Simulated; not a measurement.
Results of a calculation; reference values are marked as such.
Kinetic energies: the exact non-interacting value of the Kohn-Sham orbitals and orbital-free approximations, as 100 (|E| - |E exact|)/|E exact|, negative where the magnitude is too small. Species: Si4+ [Ne]; Cu26+ [He] 2s1; Ta69+ [He] 2s2; Cs [Xe] 6s1; Ba2+ [Xe]. Level of theory: non-relativistic Kohn-Sham, exchange-only PBE, spin-polarised, spherical densities, point nucleus (a radial shooting solver on a logarithmic mesh with Libxc functionals). Every spin shell is full or empty, so the densities are truly spherical. Functionals are evaluated on that one density, not self-consistently.

[
 {"functional": "exact (hartree)", "Si4+": "285.039", "Cu26+": "916.533", "Ta69+": "6546.85", "Cs": "7553.11", "Ba2+": "7882.21"},
 {"functional": "Thomas-Fermi", "Si4+": "-7.51", "Cu26+": "-9.96", "Ta69+": "-11.32", "Cs": "-5.17", "Ba2+": "-5.15"},
 {"functional": "von Weizsacker", "Si4+": "-35.77", "Cu26+": "-7.45", "Ta69+": "-13.90", "Cs": "-59.72", "Ba2+": "-59.94"},
 {"functional": "TF + vW", "Si4+": "+56.72", "Cu26+": "+82.59", "Ta69+": "+74.79", "Cs": "+35.11", "Ba2+": "+34.90"},
 {"functional": "TF + vW/9", "Si4+": "-0.37", "Cu26+": "+0.33", "Ta69+": "-1.75", "Cs": "-0.69", "Ba2+": "-0.70"},
 {"functional": "TF + vW/5", "Si4+": "+5.34", "Cu26+": "+8.55", "Ta69+": "+5.90", "Cs": "+2.89", "Ba2+": "+2.86"},
 {"functional": "LC94", "Si4+": "+0.25", "Cu26+": "+0.14", "Ta69+": "-1.68", "Cs": "+0.05", "Ba2+": "+0.04"},
 {"functional": "revAPBEK", "Si4+": "+0.77", "Cu26+": "+0.89", "Ta69+": "-0.92", "Cs": "+0.26", "Ba2+": "+0.25"},
 {"functional": "PG1", "Si4+": "+27.09", "Cu26+": "+47.31", "Ta69+": "+40.51", "Cs": "+14.48", "Ba2+": "+14.38"},
 {"functional": "Ernzerhof", "Si4+": "+0.45", "Cu26+": "+3.14", "Ta69+": "+0.15", "Cs": "-0.43", "Ba2+": "-0.44"}
]

Cost: 5 timed runs behind this needed 0.05 to 0.21 s of wall time each (median 0.07 s), on one thread (processor not recorded).
